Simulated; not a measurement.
Program: an electronic-structure code. Geometries: PBE0-D4/def2-TZVP. ΔE: electronic, gas phase. CBS: MP2 limit from def2 TZ/QZ plus the TZ coupled-cluster correction, frozen cores. This one scheme is used for every species. Functionals use def2-TZVPP. B3LYP here is the variant with VWN-RPA as its local correlation; programs differ in this. For Br outer-core shells are correlated without core-valence functions, which leaves a few kJ/mol of doubt a bond. Scalar relativity is left out up to krypton. Each species was taken in one conformer, which may not be the lowest.

Reaction (ligand exchange at the Al–C bond): `[NH2][Al]([Cl])[CH2][SiH3]` + HBr → `[NH2][Al]([Cl])[Br]` + `C[SiH3]`

```json
{"level": "PBE-D4", "ΔE (kJ/mol)": "-137.2", "difference from CCSD(T)/CBS": "8.4"}
{"level": "r2SCAN-D4", "ΔE (kJ/mol)": "-146.4", "difference from CCSD(T)/CBS": "-0.8"}
{"level": "PBE0-D4", "ΔE (kJ/mol)": "-142.8", "difference from CCSD(T)/CBS": "2.8"}
{"level": "B3LYP-D4", "ΔE (kJ/mol)": "-143.7", "difference from CCSD(T)/CBS": "1.9"}
{"level": "ωB97X-V", "ΔE (kJ/mol)": "-144.9", "difference from CCSD(T)/CBS": "0.7"}
{"level": "ωB97M-V", "ΔE (kJ/mol)": "-143.1", "difference from CCSD(T)/CBS": "2.5"}
{"level": "B2PLYP", "ΔE (kJ/mol)": "-148.7", "difference from CCSD(T)/CBS": "-3.1"}
{"level": "PBE", "ΔE (kJ/mol)": "-140.6", "difference from CCSD(T)/CBS": "5.0"}
{"level": "r2SCAN", "ΔE (kJ/mol)": "-147.8", "difference from CCSD(T)/CBS": "-2.2"}
{"level": "PBE0", "ΔE (kJ/mol)": "-146.0", "difference from CCSD(T)/CBS": "-0.4"}
{"level": "B3LYP", "ΔE (kJ/mol)": "-148.6", "difference from CCSD(T)/CBS": "-3.0"}
{"level": "HF/def2-TZVPP", "ΔE (kJ/mol)": "-166.2", "difference from CCSD(T)/CBS": "-20.6"}
{"level": "MP2/def2-TZVPP", "ΔE (kJ/mol)": "-146.9", "difference from CCSD(T)/CBS": "-1.3"}
{"level": "SCS-MP2/def2-TZVPP", "ΔE (kJ/mol)": "-147.7", "difference from CCSD(T)/CBS": "-2.1"}
{"level": "CCSD/def2-TZVPP", "ΔE (kJ/mol)": "-145.3", "difference from CCSD(T)/CBS": "0.3"}
{"level": "CCSD(T)/def2-TZVPP", "ΔE (kJ/mol)": "-142.5", "difference from CCSD(T)/CBS": "3.1"}
{"level": "HF/def2-QZVPP", "ΔE (kJ/mol)": "-165.4", "difference from CCSD(T)/CBS": "-19.8"}
{"level": "MP2/def2-QZVPP", "ΔE (kJ/mol)": "-148.4", "difference from CCSD(T)/CBS": "-2.8"}
{"level": "SCS-MP2/def2-QZVPP", "ΔE (kJ/mol)": "-149.2", "difference from CCSD(T)/CBS": "-3.6"}
{"level": "HF/CBS(def2)", "ΔE (kJ/mol)": "-165.3", "difference from CCSD(T)/CBS": "-19.7"}
{"level": "MP2/CBS(def2)", "ΔE (kJ/mol)": "-150.0", "difference from CCSD(T)/CBS": "-4.4"}
{"level": "CCSD/CBS(def2)", "ΔE (kJ/mol)": "-148.4", "difference from CCSD(T)/CBS": "-2.8"}
{"level": "CCSD(T)/CBS", "ΔE (kJ/mol)": "-145.6", "difference from CCSD(T)/CBS": "0"}
```

Largest T1 diagnostic among the species: 0.010.

In def2-TZVPP, CCSD(T) changes the Hartree–Fock value by +23.8 kJ/mol (the triples alone add +2.9 kJ/mol) and MP2 changes it by +19.3 kJ/mol. The D4 term adds +4.9 kJ/mol with B3LYP and +3.2 kJ/mol with PBE0; it sums over pairs of atoms, weighted by their polarisabilities, and B3LYP, whose exchange is more repulsive, gets the larger term. From PBE to PBE0 (25 % exact exchange), in def2-TZVPP and without D4, ΔE moves by −5.4 kJ/mol.

CCSD(T)/CBS has its own doubt, a few kJ/mol and more with outer-core shells, so smaller differences from it don't rank the levels.

Wall times of runs on species here (2 to 12 atoms): PBE-D4/def2-TZVPP single point (4 runs), 0.55 to 3.6 s each on 2 to 4 threads; B97M-V/def2-TZVPP single point (3 runs), 1.4 to 6.5 s each on 2 to 4 threads; r2SCAN-D4/def2-TZVPP single point (4 runs), 1.1 to 7.5 s each on 2 to 4 threads; CCSD(T)/def2-QZVPP single point, 6.5 s on 2 threads; PBE0-D4/def2-TZVP vibrational analysis (3 runs), 3.5 s to 1.7 min each on 2 to 4 threads; CCSD(T)/def2-TZVPP single point (4 runs), 0.89 s to 4.2 min each on 2 to 4 threads. They ran on various AMD EPYC and Arm Neoverse processors (where recorded). Some hosts were shared, so the times are rough. The program was a development build.
